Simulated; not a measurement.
Results of a calculation; reference values are marked as such.
All-electron atom: Cf88+ in [Ne].

Level of theory: scalar-relativistic Kohn-Sham, LB94 model potential, spin-polarised, spherical densities, finite nucleus; Fermi nuclear charge, rms radius 5.84 fm (estimated from 0.836 A^(1/3) + 0.57 fm) (a radial shooting solver on a logarithmic mesh with Libxc functionals).

Energy parts (hartree):
part                   energy
kinetic            27231.9752
electron-nucleus  -49179.9360
Hartree             1158.4571
(The LB94 potential has no energy functional, so no total or exchange-correlation energy is given.)

Orbitals (lengths in bohr, moments of r in powers of bohr):
orbital  occ.  eigenvalue (hartree)       <r^4>
1s          2             -5347.956   1.374e-07
2s          2             -1293.672  0.00001727
2p          6             -1114.044  0.00001638

The highest occupied level is 2p at -30315 eV. The density falls to 0.001 e/bohr^3 at r = 0.24 bohr.

Cost: the calculation behind this took 0.11 s on one thread (processor not recorded).
